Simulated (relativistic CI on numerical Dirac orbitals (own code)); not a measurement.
# Slater and spin-orbit integrals, Fm LXXV

Computed by Dirac-Coulomb-Breit CI, KLI orbitals optimised for each configuration, model QED (radiative potential, 1s self-energy scaled to tabulated hydrogen-like ionisation energies), unscaled Slater integrals (own radial code, finite nucleus).

Slater integrals F^k, G^k are unscaled and averaged over j, outside the closed core [Ne]; ζ comes from projecting the Hamiltonian with its Breit term on Σ l·s of the shell.

- 3s2 3p6 3d8: F^2(3d,3d) = 856290, F^4(3d,3d) = 552680, ζ(3d) = 916110 cm⁻¹; <r>(3d) = 0.119, <r^2>(3d) = 0.01642 (bohr units).
- 3s2 3p5 3d9: ζ(3p) = 7.8652e+06, F^2(3p,3d) = 749830, G^1(3p,3d) = 803450, G^3(3p,3d) = 532670, ζ(3d) = 911540 cm⁻¹; <r>(3p) = 0.1296, <r^2>(3p) = 0.01965, <r>(3d) = 0.1191, <r^2>(3d) = 0.01644 (bohr units).
- 3s2 3p4 3d10: F^2(3p,3p) = 736020, ζ(3p) = 7.8648e+06 cm⁻¹; <r>(3p) = 0.1296, <r^2>(3p) = 0.01967 (bohr units).

Question: Give the Racah parameters of the d shell in 3s2 3p6 3d8.

Answer: B = F²/49 − 5F⁴/441 = 11209 cm⁻¹ and C = 35F⁴/441 = 43864 cm⁻¹.

Averages of the first 10 configurations, taken without configuration mixing, which lowers the lowest level and can move excited configurations by several eV; other configurations of the list can lie among them:

```json
{"Configuration": "3s2 3p6 3d8", "Parity": "even", "States": "45", "Average energy above the lowest level (eV)": "237.0"}
{"Configuration": "3s2 3p5 3d9", "Parity": "odd", "States": "60", "Average energy above the lowest level (eV)": "1454.5"}
{"Configuration": "3s2 3p4 3d10", "Parity": "even", "States": "15", "Average energy above the lowest level (eV)": "2684.2"}
{"Configuration": "3s 3p6 3d9", "Parity": "even", "States": "20", "Average energy above the lowest level (eV)": "2824.1"}
{"Configuration": "3p6 3d10", "Parity": "even", "States": "1", "Average energy above the lowest level (eV)": "5427.6"}
{"Configuration": "3s 3p5 3d10", "Parity": "odd", "States": "12", "Average energy above the lowest level (eV)": "4039.0"}
{"Configuration": "3s2 3p6 3d7 4s", "Parity": "even", "States": "240", "Average energy above the lowest level (eV)": "3714.8"}
{"Configuration": "3s2 3p6 3d7 4p", "Parity": "odd", "States": "720", "Average energy above the lowest level (eV)": "4236.4"}
{"Configuration": "3s2 3p4 3d9 4s", "Parity": "even", "States": "300", "Average energy above the lowest level (eV)": "6136.5"}
{"Configuration": "3s2 3p6 3d7 4d", "Parity": "even", "States": "1200", "Average energy above the lowest level (eV)": "4703.3"}
```

Cost: the run behind this took 0.71 s on one thread (processor not recorded).
